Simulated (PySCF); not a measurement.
Identify the unknown among the candidates.

All candidates are C7H7OP.

| technique | computed result |
| --- | --- |
| Polarisability | 110.9 au [B3LYP/def2-SVPD] |
| 13C NMR | chemical shifts (computed TMS as zero) by class: 201.1 (1 C), 165.6 (2 C), 138.3 (2 C), 138.2 (1 C), 28.8 (1 C) ppm [GIAO PBE0/pcSseg-1] |
| UV, first state | lowest singlet excitation: 3.46 eV (358 nm, f = 0.000) [TDDFT B3LYP/def2-SVPD] |
| Rotational structure | rotational constants A, B, C: 3.465, 0.899, 0.717 GHz [GFN2-xTB] |
| Triplet | lowest triplet excitation (Tamm–Dancoff): 2.91 eV [TDA B3LYP/def2-SVPD] |
| Dipole | 2.48 D [B3LYP/def2-SVPD] |
| NMR, other nuclei | isotropic shieldings of nuclei other than C and H, by class: -320 (1 O), 50 (1 P) ppm [GIAO PBE0/pcSseg-1] |
| 1H NMR | chemical shifts (computed TMS as zero) by class: 9.43 (2 H), 8.90 (2 H), 2.72 (3 H) ppm [GIAO PBE0/pcSseg-1] |

The electronic properties come from PySCF, for the isolated species, density fitting. Levels stand in brackets. The structure is a single GFN2-xTB conformer in the gas phase; no vibrational or solvent corrections. NMR values are class means; diastereotopic atoms form classes of their own.

Question: Which candidate is it?
A. `CC(=O)c1ccccp1`
B. `C=Cc1ocpc1C=C`
C. `CC(=O)c1ccpcc1`

Answer: C. It is `CC(=O)c1ccpcc1`. Numbering: `[CH3:1][C:2](=[O:3])[c:4]1[cH:5][cH:6][p:7][cH:8][cH:9]1`. 7 carbons fall into 5 classes; from least to most shielded: ketone carbonyl carbon [C2] (201.1 ppm), aromatic CH carbon [C6/C8] (165.6 ppm, 2 C), aromatic CH carbon [C5/C9] (138.3 ppm, 2 C), substituted aromatic carbon [C4] (138.2 ppm), methyl carbon next to a carbonyl [C1] (28.8 ppm). Hydrogen classes from least to most shielded: 2 H on 2 aromatic CH carbons, C6/C8 (9.43 ppm), 2 H on 2 aromatic CH carbons, C5/C9 (8.90 ppm, a mean of values up to 0.6 ppm apart in this geometry), 3 H on a methyl carbon next to a carbonyl, C1 (2.72 ppm). The other shieldings belong to: -320 ppm, ketone oxygen [O3]; 50 ppm, phosphorus bonded to 2 C [P7]. S1 is mainly HOMO−1→LUMO (weight 0.91); the largest Löwdin shares of the orbital it empties are 0.62 on the ketone oxygen, 0.11 on the ketone carbonyl carbon, 0.10 on the methyl carbon next to a carbonyl and 0.08 on the substituted aromatic carbon, of the orbital it fills 0.27 on the phosphorus bonded to 2 C, 0.12 on the ketone oxygen, 0.12 on the ketone carbonyl carbon and 0.12 on the substituted aromatic carbon. By its constants the optimised geometry is an asymmetric top.

The others, at the same levels:
- `CC(=O)c1ccccp1` fails: it has 7 carbon classes against 5; its computed 13C shifts are 200.4 (1 C), 172.5 (1 C), 163.7 (1 C), 141.5 (1 C), 141.5 (1 C), 135.0 (1 C), 30.7 (1 C) ppm, 1H shifts are 9.31 (1 H), 9.25 (1 H), 8.23 (1 H), 8.01 (1 H), 2.95 (3 H) ppm and rotational constant A is 2.714 GHz (against 3.465 GHz).
- `C=Cc1ocpc1C=C` fails: it has 7 carbon classes against 5; its computed 13C shifts are 189.0 (1 C), 162.1 (1 C), 148.3 (1 C), 135.7 (1 C), 129.7 (1 C), 123.0 (1 C), 121.9 (1 C) ppm, 1H shifts are 8.77 (1 H), 7.09 (1 H), 7.04 (1 H), 6.57 (1 H), 6.31 (1 H), 5.66 (1 H), 5.60 (1 H) ppm and rotational constant A is 2.103 GHz (against 3.465 GHz).

Each candidate is one conformer, not necessarily the lowest. The conformers computed, where there is a choice (atom-mapped SMILES and torsion angles):
- `[CH3:1][C:2](=[O:3])[c:4]1[cH:5][cH:6][p:7][cH:8][cH:9]1`: C1–C2–C4–C5 2°
- `[CH3:1][C:2](=[O:3])[c:4]1[cH:5][cH:6][cH:7][cH:8][p:9]1`: C1–C2–C4–C5 180°
- `[CH2:1]=[CH:2][c:3]1[o:4][cH:5][p:6][c:7]1[CH:8]=[CH2:9]`: C1–C2–C3–O4 0°, P6–C7–C8–C9 0°

Timing: 6 timed runs behind this (inputs of 16 atoms) took 32 s to 2.3 min of wall time each (median 58 s), on one thread of various Arm Neoverse and Intel Xeon processors (where recorded). Of these: TDDFT PBE0/def2-SVPD, 56 s; TDDFT B3LYP/def2-SVPD, 58 s; PBE0/pcSseg-1 NMR shielding (3 runs), 32 s to 1.8 min each. The times give a sense of scale, and aren't a controlled comparison. Some hosts were shared with other jobs, which can slow a run.
